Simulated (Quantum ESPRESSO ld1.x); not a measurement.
Input (ld1.x (Quantum ESPRESSO 7.5)):

```
 &input
    atom='Fm',
    iswitch=1,
    rel=2,
    dft='PBESOL',
    config='[Kr] 4d10 4f2',
    rel_dist='average',
    verbosity='high',
    lsmall=.true.,
    prefix='ld1',
    max_out_wfc=37,
    file_charge='ld1.rho',
 /
```

It prints (banner and zero overlaps left out):

```
     Program LD1 v.7.5 starts

     --------------------------- All-electron run ----------------------------

     dirac relativistic calculation

     atomic number is100.00
     dft =PBESOL   lsd =0 sic =0 latt =0  beta=0.20 tr2=1.0E-14
     Exchange-correlation= PBESOL
                           (   1   4  10   8   0   0   0)
     mesh =2153 r(mesh) = 100.56757 a.u. xmin = -8.00 dx = 0.00800
     1 Ry =  13.60569312 eV, c = 137.03599908

     n l j   nl                  e(Ry)          e(Ha)          e(eV)
     Spin orbit split results
     1 0 0.5 1S 1( 2.00)  -10663.754854312   -5331.877427156-145087.7760866
     2 0 0.5 2S 1( 2.00)   -2209.069766723   -1104.534883361 -30055.9253333
     2 1 0.5 2P 1( 2.00)   -2140.830234784   -1070.415117392 -29127.4792029
     2 1 1.5 2P 1( 4.00)   -1710.514963021    -855.257481511 -23272.7416692
     3 0 0.5 3S 1( 2.00)    -708.390286017    -354.195143008  -9638.1408429
     3 1 0.5 3P 1( 2.00)    -678.058919823    -339.029459912  -9225.4615824
     3 1 1.5 3P 1( 4.00)    -575.229891251    -287.614945626  -7826.4013755
     4 0 0.5 4S 1( 2.00)    -307.842828979    -153.921414490  -4188.4150612
     4 1 0.5 4P 1( 2.00)    -294.103769372    -147.051884686  -4001.4856324
     4 1 1.5 4P 1( 4.00)    -261.855179240    -130.927589620  -3562.7212114
     3 2 1.5 3D 1( 4.00)    -530.011115527    -265.005557763  -7211.1685896
     3 2 2.5 3D 1( 6.00)    -510.230549349    -255.115274675  -6942.0402764
     4 2 1.5 4D 1( 4.00)    -241.278310315    -120.639155158  -3282.7586474
     4 2 2.5 4D 1( 6.00)    -235.133169154    -117.566584577  -3199.1497425
     4 3 2.5 4F 1( 0.86)    -210.274196647    -105.137098323  -2860.9261913
     4 3 3.5 4F 1( 1.14)    -208.356536251    -104.178268125  -2834.8350924
     Averaged results
     1 0     1S 1( 2.00)  -10663.754854312   -5331.877427156-145087.7760866
     2 0     2S 1( 2.00)   -2209.069766723   -1104.534883361 -30055.9253333
     2 1     2P 1( 6.00)   -1853.953386942    -926.976693471 -25224.3208471
     3 0     3S 1( 2.00)    -708.390286017    -354.195143008  -9638.1408429
     3 1     3P 1( 6.00)    -609.506234109    -304.753117054  -8292.7547778
     4 0     4S 1( 2.00)    -307.842828979    -153.921414490  -4188.4150612
     4 1     4P 1( 6.00)    -272.604709284    -136.302354642  -3708.9760184
     3 2     3D 1(10.00)    -518.142775820    -259.071387910  -7049.6916017
     4 2     4D 1(10.00)    -237.591225618    -118.795612809  -3232.5933045
     4 3     4F 1( 2.00)    -209.178390706    -104.589195353  -2846.0169919

     final scf error:  7.0E-15 reached in  35 iterations

     Etot =  -66079.123298 Ry,  -33039.561649 Ha, -899052.273435 eV

     Ekin =   86724.423982 Ry,   43362.211991 Ha, 1179945.898970 eV
     Encl = -166102.058361 Ry,  -83051.029180 Ha,-2259933.633152 eV
     Eh   =   14189.928410 Ry,    7094.964205 Ha,  193063.811386 eV
     Exc  =    -891.417330 Ry,    -445.708665 Ha,  -12128.350639 eV

     normalization and overlap integrals

     s(1S/1S) =  1.000000  <r> =   0.0120  <r2> =    0.0002  r(max) =   0.0069
     LC norm =  0.84395737 + SC norm =  0.15604263 =  1.00000000
     s(2S/2S) =  1.000000  <r> =   0.0494  <r2> =    0.0030  r(max) =   0.0422
     LC norm =  0.96259249 + SC norm =  0.03740751 =  1.00000000
     s(2P/2P) =  1.000000  <r> =   0.0395  <r2> =    0.0020  r(max) =   0.0302
     LC norm =  0.96247328 + SC norm =  0.03752672 =  1.00000000
     s(2P/2P) =  1.000000  <r> =   0.0509  <r2> =    0.0032  r(max) =   0.0396
     LC norm =  0.96950883 + SC norm =  0.03049117 =  1.00000000
     s(3S/3S) =  1.000000  <r> =   0.1285  <r2> =    0.0191  r(max) =   0.1204
     LC norm =  0.98686643 + SC norm =  0.01313357 =  1.00000000
     s(3P/3P) =  1.000000  <r> =   0.1201  <r2> =    0.0170  r(max) =   0.1111
     LC norm =  0.98693371 + SC norm =  0.01306629 =  1.00000000
     s(3P/3P) =  1.000000  <r> =   0.1399  <r2> =    0.0227  r(max) =   0.1304
     LC norm =  0.98895110 + SC norm =  0.01104890 =  1.00000000
     s(4S/4S) =  1.000000  <r> =   0.2650  <r2> =    0.0794  r(max) =   0.2595
     LC norm =  0.99448914 + SC norm =  0.00551086 =  1.00000000
     s(4P/4P) =  1.000000  <r> =   0.2606  <r2> =    0.0774  r(max) =   0.2533
     LC norm =  0.99458275 + SC norm =  0.00541725 =  1.00000000
     s(4P/4P) =  1.000000  <r> =   0.2919  <r2> =    0.0967  r(max) =   0.2856
     LC norm =  0.99528670 + SC norm =  0.00471330 =  1.00000000
     s(3D/3D) =  1.000000  <r> =   0.1200  <r2> =    0.0169  r(max) =   0.1001
     LC norm =  0.98911271 + SC norm =  0.01088729 =  1.00000000
     s(3D/3D) =  1.000000  <r> =   0.1256  <r2> =    0.0183  r(max) =   0.1042
     LC norm =  0.98958428 + SC norm =  0.01041572 =  1.00000000
     s(4D/4D) =  1.000000  <r> =   0.2801  <r2> =    0.0900  r(max) =   0.2700
     LC norm =  0.99547163 + SC norm =  0.00452837 =  1.00000000
     s(4D/4D) =  1.000000  <r> =   0.2884  <r2> =    0.0952  r(max) =   0.2788
     LC norm =  0.99563082 + SC norm =  0.00436918 =  1.00000000
     s(4F/4F) =  1.000000  <r> =   0.2609  <r2> =    0.0772  r(max) =   0.2247
     LC norm =  0.99595416 + SC norm =  0.00404584 =  1.00000000
     s(4F/4F) =  1.000000  <r> =   0.2646  <r2> =    0.0792  r(max) =   0.2283
     LC norm =  0.99601805 + SC norm =  0.00398195 =  1.00000000

     LC charge = 47.12038612 + SC charge =  0.87961388 = 48.00000000

     ------------------------ End of All-electron run ------------------------
```

Run on one thread of a shared host, so times are rough (Intel(R) Xeon(R) Processor @ 2.60GHz): 0.69 s of CPU time, 0.72 s wall, 35 iterations on 2153 mesh points.
